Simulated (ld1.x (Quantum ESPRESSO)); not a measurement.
**Cf RRKJ: all-electron and pseudo phase curves**

```json
{"Element": "Cf", "Generator": "ld1.x (Quantum ESPRESSO) 7.5", "Type": "norm-conserving RRKJ (Kleinman–Bylander form)", "Functional": "PBEsol", "Relativity": "scalar-relativistic", "Frozen core": "[Xe] 4f14", "Valence charge": "30", "Reference configuration": "5d10 5f10 6s2 6p6 6d0 7s2 7p0", "Partial waves": "6s (bound): rc 1.85 bohr; 6p (bound): rc 2.15 bohr; 5d (bound): rc 1.20 bohr; 5f (bound): rc 0.85 bohr", "Local potential": "all-electron potential smoothed inside 0.70 bohr (lloc = -1)", "Core correction": "none"}
```

Occupied shells without a wave of their own: 7s. They enter only through the test configuration that unscreens the potential.

The phase is arctan(r·u′/u) with u = r·R(r), unwrapped; energies in Ry, scanned from -11 to 5 Ry. A pole is an energy at which the radial function vanishes at the test radius. The pseudo phase is shifted by a multiple of π to meet the all-electron one at the reference energy, and phase errors are pseudo minus all-electron; the curves can meet again beyond the range given. Levels narrower than the energy grid can be missing from the lists of poles. n/a: not evaluated, since a narrow level or a reset projector energy made the automatic matching unsafe.

Task: For each channel, where are the poles, and over which energies does the pseudopotential scatter like the atom?

Result:

```
channel  radius (bohr)  reference energy (Ry)  poles, all-electron  poles, pseudo  unbroken range about the reference energy with phases within 0.05 rad  phase error 1 Ry above the reference energy (rad)
      s           2.36                  -4.14                -3.90          -3.90                                                              below 0.6                                             -0.000
      p           2.36                  -1.78                -0.98    -1.01, 0.67                                                             below -0.2                                             -0.011
      d           2.36                  -9.29                 2.44           2.31                                                                    n/a                                                n/a
      f           2.36                  -0.30                -0.09          -0.09                                                        the whole range                                             -0.000
```

Note: ghost states, extra bound levels that the all-electron valence spectrum of the same l lacks: s at -1329.7 eV, p at -744.2 eV, s at -218.3 eV. A true bound ghost makes a file unfit for plane-wave use.

Phases in the f channel:

```csv
E (Ry),all-electron,pseudo
-11.00,1.447,1.447
-10.52,1.445,1.445
-10.04,1.442,1.442
-9.56,1.439,1.439
-9.08,1.436,1.436
-8.60,1.432,1.432
-8.12,1.429,1.429
-7.64,1.425,1.425
-7.16,1.420,1.420
-6.68,1.415,1.415
-6.20,1.410,1.410
-5.72,1.404,1.404
-5.24,1.398,1.398
-4.76,1.390,1.390
-4.28,1.381,1.381
-3.80,1.371,1.371
-3.32,1.359,1.359
-2.84,1.344,1.344
-2.36,1.325,1.325
-1.88,1.297,1.297
-1.40,1.253,1.253
-0.92,1.149,1.149
-0.44,0.047,0.049
0.04,-1.657,-1.657
0.52,-1.798,-1.798
1.00,-1.884,-1.884
1.48,-1.981,-1.981
1.96,-2.127,-2.128
2.44,-2.404,-2.408
2.92,-2.998,-3.007
3.40,-3.773,-3.783
3.88,-4.203,-4.208
4.36,-4.404,-4.408
4.84,-4.514,-4.517
```

The run behind this took 15 s of wall time on one thread (processor not recorded).
